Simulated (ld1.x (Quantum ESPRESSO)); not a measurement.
# Building the PAW potential for Sr (Z = 38) (LDA (PZ), scalar-relativistic).

The input file (ld1.x (Quantum ESPRESSO) 7.5):

```
&input
   title='Sr', zed=38., rel=1, dft='PZ', iswitch=3,
   config='[Kr] 4d0 5s0 5p0',
   nld=3, rlderiv=4.10, eminld=-6.0, emaxld=5.0, deld=0.02
 /
 &inputp
   pseudotype=3, lpaw=.true., tm=.true., lloc=-1, rcloc=3.75,
   nlcc=.true., new_core_ps=.true., rcore=2.30,
   which_augfun='BESSEL', rmatch_augfun=1.90,
   file_pseudopw='Sr.UPF', file_wfcaegen='ae.wfc', file_wfcncgen='nc.wfc', file_beta='beta', file_chi='chi', file_wfcusgen='us.wfc'
 /
6
4S  1  0   2.00   0.00  1.80  2.20  0.0
5S  2  0   0.00   0.00  1.80  2.20  0.0
4P  2  1   6.00   0.00  2.75  2.95  0.0
5P  3  1   0.00   0.00  2.75  2.95  0.0
4D  3  2   0.00   0.00  3.25  3.80  0.0
4D  3  2   0.00   2.60  3.25  3.80  0.0
 &test
   configts(1)='4s2 4p6 4d0 5s0 5p0'
 /
```

Command:

```bash
ld1.x < Sr.in > Sr.out
```

Output (shortened: banner, matrices, multipoles, cross overlaps and the repeated all-electron block are left out):

```
Program LD1 v.7.5
     --------------------------- All-electron run ----------------------------

     Sr
     scalar relativistic calculation

     atomic number is 38.00
     dft =PZ   lsd =0 sic =0 latt =0  beta=0.20 tr2=1.0E-14
     Exchange-correlation= PZ
                           (   1   1   0   0   0   0   0)
     mesh =1221 r(mesh) = 100.72700 a.u. xmin = -7.00 dx = 0.01250
     1 Ry =  13.60569312 eV, c = 137.03599908

     n l     nl                  e(Ry)          e(Ha)          e(eV)
     1 0     1S 1( 2.00)     -1170.6249      -585.3124    -15927.1626
     2 0     2S 1( 2.00)      -159.4455       -79.7227     -2169.3661
     2 1     2P 1( 6.00)      -141.9149       -70.9575     -1930.8506
     3 0     3S 1( 2.00)       -25.4951       -12.7476      -346.8786
     3 1     3P 1( 6.00)       -19.8387        -9.9193      -269.9191
     4 0     4S 1( 2.00)        -4.0318        -2.0159       -54.8552
     4 1     4P 1( 6.00)        -2.6940        -1.3470       -36.6535
     3 2     3D 1(10.00)       -10.4663        -5.2332      -142.4016
     4 2     4D 1( 0.00)        -0.9848        -0.4924       -13.3994
     5 0     5S 1( 0.00)        -0.9965        -0.4983       -13.5586
     5 1     5P 1( 0.00)        -0.7110        -0.3555        -9.6735

     final scf error:  9.9E-15 reached in  24 iterations

     Etot =   -6350.361125 Ry,   -3175.180562 Ha,  -86401.064681 eV

     Ekin =    6510.210552 Ry,    3255.105276 Ha,   88575.926940 eV
     Encl =  -15264.273284 Ry,   -7632.136642 Ha, -207681.018043 eV
     Eh   =    2605.459194 Ry,    1302.729597 Ha,   35449.078236 eV
     Exc  =    -201.757587 Ry,    -100.878794 Ha,   -2745.051815 eV

     normalization and overlap integrals

     s(1S/1S) =  1.000000  <r> =   0.0392  <r2> =    0.0021  r(max) =   0.0257
     s(2S/2S) =  1.000000  <r> =   0.1727  <r2> =    0.0352  r(max) =   0.1459
     s(2P/2P) =  1.000000  <r> =   0.1505  <r2> =    0.0277  r(max) =   0.1165
     s(3S/3S) =  1.000000  <r> =   0.4931  <r2> =    0.2791  r(max) =   0.4382
     s(3P/3P) =  1.000000  <r> =   0.4992  <r2> =    0.2910  r(max) =   0.4328
     s(4S/4S) =  1.000000  <r> =   1.3501  <r2> =    2.0715  r(max) =   1.1911
     s(4P/4P) =  1.000000  <r> =   1.5476  <r2> =    2.7512  r(max) =   1.3164
     s(3D/3D) =  1.000000  <r> =   0.4985  <r2> =    0.3031  r(max) =   0.3772
     s(4D/4D) =  1.000000  <r> =   2.4046  <r2> =    6.8383  r(max) =   1.9154
     s(5S/5S) =  1.000000  <r> =   3.4603  <r2> =   13.4548  r(max) =   3.1187
     s(5P/5P) =  1.000000  <r> =   4.1851  <r2> =   19.7763  r(max) =   3.7619

     ------------------------ End of All-electron run ------------------------

     --------------------- Generating PAW atomic setup --------------------

      Generating local potential from pseudized AE potential:
      Matching radius rcloc =   3.7500

      Local pseudo, rcloc= 3.715 Estimated cut-off energy=     4.52 Ry

      Computing core charge for nlcc:

       r > 2.31 : true rho core
      Core charge pseudized with two Bessel functions
      Integrated core pseudo-charge :   0.04
      Wfc-us  4S rcutus= 2.198  Estimated cut-off energy=    11.32 Ry
      Wfc-us  5S rcutus= 2.198  Estimated cut-off energy=    23.22 Ry
      Wfc-us  4P rcutus= 2.967  Estimated cut-off energy=     9.98 Ry
      Wfc-us  5P rcutus= 2.967  Estimated cut-off energy=     7.79 Ry
      Wfc-us  4D rcutus= 3.809  Estimated cut-off energy=     8.26 Ry
      Wfc-us  4D rcutus= 3.809  Estimated cut-off energy=    13.49 Ry

     Required augmentation: BESSEL   radius:    1.900000
     Suggested rho cutoff for augmentation:  27.06 Ry

     Estimated PAW energy = -251.386740 Ryd

     ------------------- End of pseudopotential generation -------------------

     Computing logarithmic derivative in   4.08035
     Computing logarithmic derivative in   4.08035
     Computing the partial wave expansion
     R is outside the sphere for l=    0 j= 0.00
     R is outside the sphere for l=    0 j= 0.00
     R is outside the sphere for l=    1 j= 0.00
     R is outside the sphere for l=    1 j= 0.00
     R is outside the sphere for l=    2 j= 0.00
     R is outside the sphere for l=    2 j= 0.00

     ---------------------- Testing the pseudopotential ----------------------

     Sr
     scalar relativistic calculation

     atomic number is 38.00   valence charge is 10.00
     dft = SLA  PZ   NOGX NOGC   lsd =0 sic =0 latt =0  beta=0.20 tr2=1.0E-14
     mesh =1221 r(mesh) = 100.72700 xmin = -7.00 dx = 0.01250

     n l     nl             e AE (Ry)        e PS (Ry)    De AE-PS (Ry)
     1 0     4S   1( 2.00)       -4.03178       -4.03178       -0.00000
     2 1     4P   1( 6.00)       -2.69398       -2.69398       -0.00000
     3 2     4D   1( 0.00)       -0.98484       -0.98484       -0.00000
     2 0     5S   1( 0.00)       -0.99654       -0.99654        0.00000
     3 1     5P   1( 0.00)       -0.71099       -0.71099        0.00000

     eps = 7.8E-16  iter =  3

     Etot =   -6350.361125 Ry,   -3175.180562 Ha,  -86401.064681 eV
     Etotps =  -251.386740 Ry,    -125.693370 Ha,   -3420.290836 eV

     Ekin =      93.391193 Ry,      46.695597 Ha,    1270.651917 eV
     Encl =    -181.533308 Ry,     -90.766654 Ha,   -2469.886481 eV
     Ehrt =      38.512963 Ry,      19.256481 Ha,     523.995553 eV
     Ecxc =    -201.757588 Ry,    -100.878794 Ha,   -2745.051824 eV
     (Ecc =      -0.009395 Ry,      -0.004698 Ha,      -0.127829 eV)

     ---------------------- End of pseudopotential test ----------------------
```

Generation and configuration tests took about 1.4 s on one core of a shared server CPU.
